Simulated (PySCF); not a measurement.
# How the electrostatic solvation energy scales with the dielectric constant

System: ClGeI (SMILES [Cl][Ge][I]), singlet, at a GFN2-xTB geometry (core potentials on I). Level: HF/def2-SVP (PySCF). Sums are taken with unrounded values, so a last digit can differ.

IEF-PCM at a fixed geometry gives E(solvent) - E(gas) = -3.46 kcal/mol in dimethylsulfoxide (ε = 46.826). Other solvents: dichloromethane (ε = 8.93), chloroform (ε = 4.7113), toluene (ε = 2.3741).

Q: Estimate the other solvents by scaling with f(ε) = (ε - 1)/(2ε + 1) (Onsager, for a dipole).

A: f = 0.4842 for dimethylsulfoxide; each estimate is -3.46 × f(ε)/0.4842.
| solvent | f(ε) | estimate (kcal/mol) | IEF-PCM run (kcal/mol) |
|---|---|---|---|
| dichloromethane | 0.4205 | -3.00 | -2.94 |
| chloroform | 0.3561 | -2.54 | -2.44 |
| toluene | 0.2390 | -1.71 | -1.58 |
The scaling leaves out higher multipoles, the cavity's shape and the solute's polarisation. Cavity and dispersion terms are in neither column.
